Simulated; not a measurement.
Coupled-cluster diagnostics for CoSi6.

Geometry of the doublet (r2SCAN-D4/def2-SVP):

Cartesian coordinates in Å:
```
Co -0.3885 -0.2648 -1.0662
Si 1.6201 -1.1153 -0.9210
Si -1.3160 1.9011 1.4151
Si 0.6045 0.9375 0.5688
Si -1.5599 -2.0568 -0.4837
Si 2.5834 0.9158 -0.5098
Si -1.5437 -0.3174 0.9967
```

Correlated methods freeze 35 core orbitals; core or outer-core shells of Co are correlated, in sets that lack core-valence functions. No other spin state of charge 0 was run. The geometry of the doublet was relaxed on an unsound state (⟨S²⟩ 1.27, where a pure state has 0.75). Another isomer (quartet) lies 1.91 eV lower at PBE0-D4/def2-TZVP; other spin states weren't run for this one.

**Question.** Estimate the CCSD(T) correlation energy, the shares of MP2 and (T), T1 and the reference's ⟨S²⟩ for: charge 0, doublet, own geometry in def2-SVP; and the rough time on 4 threads of Arm Neoverse V1 on a shared host.

**Answer.** 
```
                          state     basis  correlation (eV)  MP2 share (%)  (T) share (%)     T1  ⟨S²⟩ (pure)  wall time                                          remarks
charge 0, doublet, own geometry  def2-SVP           -28.849           91.8            8.0  0.065  2.00 (0.75)       99 s  large T1 (0.065), spin-contaminated (⟨S²⟩ 2.00)
```
Customary marks for T1 are 0.02 (closed shells), 0.045 (open shells) and about 0.05 (3d metals). T1 exceeds 0.02 in 1 of 1 rows and 0.045 in 1; the higher it lies, the less the single-reference result can be trusted.
